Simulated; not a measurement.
Program: an electronic-structure code.

Input:

```yaml
crystal:
  periodic: [false, false, false]
  atoms:
    - { symbol: B, position_ang: [0.036788, 0.402582, -0.170467] }
    - { symbol: H, position_ang: [0.094412, 0.672044, 0.997513] }
    - { symbol: Cl, position_ang: [1.498041, 0.335051, -1.112796] }
    - { symbol: Cl, position_ang: [-1.516567, 0.196467, -0.930342] }
    - { symbol: Cl, position_ang: [0.217861, -2.552828, 1.082492] }
    - { symbol: H, position_ang: [-0.201634, -1.977015, 2.153301] }
basis:
  gaussian: { orbitals: def2-SVP }
hamiltonian:
  xc: pbe0
  dispersion: d4
neb:
  order_check: false
  images: 2
  f_tol: 0.05
  max_iterations: 8
  climbing: false
  final_atoms:
    - { symbol: B, position_ang: [0.05289787, -0.69025921, -0.68821556] }
    - { symbol: H, position_ang: [-0.06926011, 0.29805017, 2.35772114] }
    - { symbol: Cl, position_ang: [1.51290677, 0.23339836, -0.90562312] }
    - { symbol: Cl, position_ang: [-1.49780623, 0.05471613, -0.95654516] }
    - { symbol: Cl, position_ang: [0.14409173, -2.36202141, -0.2083473] }
    - { symbol: H, position_ang: [-0.01392904, -0.45758305, 2.420711] }
  initial_path: idpp
  optimiser: cg
```

Command:

```bash
$ dft run input.yaml --threads 1 --pin off --max-ram 2048MiB --backend cpu --events-out ev --progress --plain --runs-dir out
```

Task: What happens when this is run?

Result: The input was rejected before any iteration.

```
Error: YAML parse error: error: line 29 column 14: unknown variant `cg`, expected one of quadratic_models, fire, lbfgs
  --> <input>:29:14
   |
27 |     - { symbol: H, position_ang: [-0.01392904, -0.45758305, 2.420711] }
28 |   initial_path: idpp
29 |   optimiser: cg
   |              ^ unknown variant `cg`, expected one of quadratic_models, fire, lbfgs
```

Time and hardware: the PBE0-D4/def2-SVP path search behind this (6 atoms in its input) lasted 0.03 s of wall time on one thread of Arm Neoverse V1. The host was shared with other jobs. The program was a development build.
